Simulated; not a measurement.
Results of a calculation; reference values are marked as such.
Species: Mt I. Configuration: [Hg] 5f14 6p5 6d7 7s2 7d1 (a chosen configuration; the ground configuration is not known). Code: a radial shooting solver on a logarithmic mesh with Libxc functionals. Model: non-relativistic Kohn-Sham, exchange-only PBE, spin-unpolarised, spherical densities, point nucleus; relativity is left out, which matters for an element this heavy.

Normalised radial functions P(r) = r R(r), r in bohr:

r,5d,5f
0.0005508,0.0000,0.0000
0.0007894,0.0000,0.0000
0.001131,0.0000,0.0000
0.001622,0.0001,0.0000
0.002306,0.0003,0.0000
0.003305,0.0008,0.0000
0.004738,0.0023,0.0000
0.006736,0.0061,0.0001
0.009656,0.0161,0.0003
0.01384,0.0409,0.0013
0.01984,0.0969,0.0046
0.02821,0.2056,0.0152
0.04043,0.3863,0.0474
0.05795,0.5838,0.1306
0.08306,0.5967,0.3050
0.1181,0.1693,0.5591
0.1693,-0.5997,0.7397
0.2426,-0.8223,0.5030
0.3478,0.1696,-0.2871
0.4945,1.3323,-1.1011
0.7088,1.3289,-1.2668
1.016,0.5779,-0.8094
1.445,0.1198,-0.3199
2.07,0.0095,-0.0714
2.968,0.0002,-0.0080
4.254,0.0000,-0.0004
6.048,0.0000,0.0000
8.669,0.0000,0.0000
12.43,0.0000,0.0000
17.81,0.0000,0.0000
25.32,0.0000,0.0000
36.3,0.0000,0.0000

5d: eigenvalue -246.70 eV, 2 radial nodes at r = 0.128, 0.333 bohr, <r> = 0.630 bohr, 90 % of the charge inside 0.907 bohr. 5f: eigenvalue -77.151 eV, 1 radial node at r = 0.311 bohr, <r> = 0.738 bohr, 90 % of the charge inside 1.11 bohr.

The run behind this took 0.16 s of wall time on one thread (processor not recorded).
